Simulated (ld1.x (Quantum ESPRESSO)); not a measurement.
## Scattering properties, ultrasoft potential for mendelevium (Md)

```json
{
 "Element": "mendelevium",
 "Generator": "ld1.x (Quantum ESPRESSO) 7.5",
 "Type": "ultrasoft",
 "Functional": "PBE",
 "Relativity": "scalar-relativistic",
 "Frozen core": "[Xe] 4f14 5d10",
 "Valence charge": "23",
 "Reference configuration": "5f13 6s2 6p6 6d0 7s2 7p0",
 "Partial waves": "6s (bound): rcut 1.55, rcutus 2.00 bohr; 7s (bound): rcut 1.55, rcutus 2.00 bohr; 6p (bound): rcut 2.10, rcutus 2.30 bohr; 7p (bound, empty): rcut 2.10, rcutus 2.30 bohr; 6d (bound, empty): rcut 3.20, rcutus 3.45 bohr; 6d channel at 0.3 Ry: rcut 3.20, rcutus 3.45 bohr; 5f (bound): rcut 0.70, rcutus 0.90 bohr; 5f channel at 0.1 Ry: rcut 0.70, rcutus 0.90 bohr",
 "Local potential": "all-electron potential smoothed inside 0.75 bohr (lloc = -1)",
 "Core correction": "none",
 "Augmentation charge": "PSQ, inside the norm-conserving radii"
}
```

The phase is arctan(r·u′/u) with u = r·R(r), unwrapped; energies in Ry, scanned from -7 to 5 Ry. A pole is an energy at which the radial function vanishes at the test radius. The pseudo phase is shifted by a multiple of π to meet the all-electron one at the reference energy, and phase errors are pseudo minus all-electron; the curves can meet again beyond the range given. Levels narrower than the energy grid can be missing from the lists of poles.

Problem. For each channel, where are the poles, and over which energies does the pseudopotential scatter like the atom?

Solution.

| channel | radius (bohr) | reference energy (Ry) | poles, all-electron | poles, pseudo | unbroken range about the reference energy with phases within 0.05 rad | phase error 1 Ry above the reference energy (rad) |
| --- | --- | --- | --- | --- | --- | --- |
| s | 3.73 | -0.30 | -4.55, 0.55, 4.93 | -4.55, -3.61, 0.55 | -3.6 to 2.1 | +0.001 |
| p | 3.73 | -0.06 | -1.83, 1.74 | -1.83, 1.70 | below 2.8 | -0.002 |
| d | 3.73 | -0.03 | 0.41, 3.61 | 0.41, 3.54 | the whole range | -0.000 |
| f | 3.73 | -0.40 | -0.38, 2.42 | -0.38, 2.41 | below 4.1 | -0.000 |

Note: ghost state, extra bound levels that the all-electron valence spectrum of the same l lacks: d at -479.6 eV (s, p not tested). A true bound ghost makes a file unfit for plane-wave use. Its overlap operator is not positive definite in a basis up to 400 Ry (lowest eigenvalue s -0.01, p -0.29), so the file is unfit for use: the generalised eigenproblem breaks down once the basis is large enough, and its test numbers describe a broken file.

Phases in the d channel:

| E (Ry) | all-electron | pseudo |
| --- | --- | --- |
| -7.00 | 1.469 | 1.469 |
| -6.74 | 1.467 | 1.467 |
| -6.48 | 1.465 | 1.465 |
| -6.22 | 1.463 | 1.463 |
| -5.96 | 1.461 | 1.461 |
| -5.70 | 1.458 | 1.458 |
| -5.44 | 1.456 | 1.456 |
| -5.18 | 1.453 | 1.453 |
| -4.92 | 1.450 | 1.450 |
| -4.66 | 1.446 | 1.446 |
| -4.40 | 1.443 | 1.442 |
| -4.14 | 1.438 | 1.438 |
| -3.88 | 1.434 | 1.434 |
| -3.62 | 1.429 | 1.429 |
| -3.36 | 1.424 | 1.424 |
| -3.10 | 1.418 | 1.418 |
| -2.84 | 1.411 | 1.411 |
| -2.58 | 1.403 | 1.403 |
| -2.32 | 1.393 | 1.393 |
| -2.06 | 1.382 | 1.382 |
| -1.80 | 1.368 | 1.368 |
| -1.54 | 1.350 | 1.350 |
| -1.28 | 1.327 | 1.327 |
| -1.02 | 1.294 | 1.294 |
| -0.76 | 1.241 | 1.241 |
| -0.50 | 1.139 | 1.139 |
| -0.24 | 0.828 | 0.828 |
| 0.02 | -0.749 | -0.749 |
| 0.28 | -1.464 | -1.464 |
| 0.54 | -1.641 | -1.641 |
| 0.80 | -1.750 | -1.750 |
| 1.06 | -1.867 | -1.867 |
| 1.32 | -2.062 | -2.064 |
| 1.58 | -2.566 | -2.582 |
| 1.84 | -3.688 | -3.717 |
| 2.10 | -4.258 | -4.272 |
| 2.36 | -4.458 | -4.467 |
| 2.62 | -4.556 | -4.563 |
| 2.88 | -4.615 | -4.622 |
| 3.14 | -4.657 | -4.664 |
| 3.40 | -4.690 | -4.697 |
| 3.66 | -4.717 | -4.725 |
| 3.92 | -4.742 | -4.752 |
| 4.18 | -4.767 | -4.780 |
| 4.44 | -4.794 | -4.811 |
| 4.70 | -4.826 | -4.851 |
| 4.96 | -4.867 | -4.907 |

The run behind this took 3.1 s of wall time on one thread (processor not recorded).
